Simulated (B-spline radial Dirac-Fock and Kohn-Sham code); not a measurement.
## Relativistic shifts of the levels of Mt⁹⁹⁺

System: meitnerium as Mt⁹⁹⁺ in the configuration [He] 2s2 2p6 (predicted ground configuration).

Both columns are ΔSCF binding energies of the configuration average from a radial finite-basis atomic code: non-relativistic Hartree-Fock with a point nucleus, and Dirac-Fock with a finite nucleus and the Coulomb interaction alone, averaged over the two j levels with weights 2j+1.

```tsv
shell	Hartree-Fock (eV)	Dirac-Fock (eV)	shift (eV)	shift (%)
1s	154604.0	190681.6	+36077.61	+23.34
2s	36255.4	47205.0	+10949.62	+30.20
2p	35676.6	39953.1	+4276.50	+11.99
```

Relativity binds 1s, 2s, 2p more strongly, among those listed most of all 2s in relative terms.

Values without a named source are computed, but for edge energies of neutral atoms, which are taken from tables.
